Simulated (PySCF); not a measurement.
B(CCH)(Me)(OMe) (C4H7BO), SMILES C(B(C)OC)#C.

Geometry optimised at PBE0-D3(BJ)/def2-SVP. This is a generated structure with no PubChem entry under its InChIKey; it may be hypothetical. The values are those of a single conformer.

Two levels are set side by side: TDA-PBE/def2-SVPD (PySCF) and TDA-LC-ωPBE/def2-SVPD (PySCF). Vertical, same geometry. The lowest singlet is HOMO→LUMO 100 % with PBE and HOMO→LUMO 90 % with the other functional; states are paired by order. Differences are taken from unrounded values.

| quantity | TDA-LC-ωPBE | TDA-PBE | TDA-PBE minus TDA-LC-ωPBE |
|---|---|---|---|
| lowest singlet excitation (eV) | 5.45 | 4.99 | -0.46 |
| lowest triplet excitation (TDA) (eV) | 4.55 | 4.43 | -0.12 |
| first bright state (f over 0.05) (eV) | 6.24 | 5.84 | -0.40 |
| its oscillator strength | 0.05 | 0.12 | 0.07 |

Functionals without exact exchange tend to place singlet excitations lower, as here. Differences between two approximate levels are no errors against the true value.

Rough cost on one machine, each run with all the roots and properties that it gave: TDA-LC-ωPBE against TDA-PBE about 3 times.
